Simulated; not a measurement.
Computed with an electronic-structure code on PBE0-D4/def2-TZVP structures; ΔE is electronic, products minus reactants. CCSD(T)/CBS adds triple-zeta CCSD(T) − MP2 to the extrapolated MP2 energy (def2 sets, frozen cores). Functionals use def2-TZVPP. def2 core potentials past Kr. For Sn outer-core shells are correlated without core-valence functions, which leaves a few kJ/mol of doubt a bond. Each species was taken in one conformer, which may not be the lowest.

Reaction (formal exchange of groups at the Sn–Si bond): `[CH3][SnH2][SiH3]` + `N=COCN` → `[CH3][SnH2][O]C=N` + `NC[SiH3]`

CCSD(T)/CBS gives -0.60 eV.

Q: Another level gave -0.42 eV. Which?
A. r2SCAN/def2-TZVPP
B. MP2/def2-TZVPP
C. PBE-D4/def2-TZVPP
D. CCSD(T)/def2-TZVPP

A: C. PBE-D4 -0.42, CCSD(T)/def2-TZVPP -0.55, MP2/def2-TZVPP -0.61, r2SCAN -0.49 eV.

Largest T1 diagnostic among the species: 0.014.

The D4 term adds −0.04 eV with B3LYP and −0.02 eV with PBE0; it sums over pairs of atoms, weighted by their polarisabilities, and B3LYP, whose exchange is more repulsive, gets the larger term.

B3LYP here is the variant with VWN-RPA as its local correlation; programs differ in this.

CCSD(T)/CBS has its own doubt, a few kJ/mol and more with outer-core shells, so smaller differences from it don't rank the levels.

Wall-clock times of runs on species here (10 to 12 atoms): PBE-D4/def2-TZVPP single point (4 runs), 1.4 to 4.7 s each; PBE0-D4/def2-TZVP vibrational analysis (2 runs), 81 s to 2 min each. They ran on 2 to 4 threads of various AMD EPYC, Arm Neoverse and Intel Xeon processors (where recorded). Some hosts were shared, so the times are rough. The program was a development build.
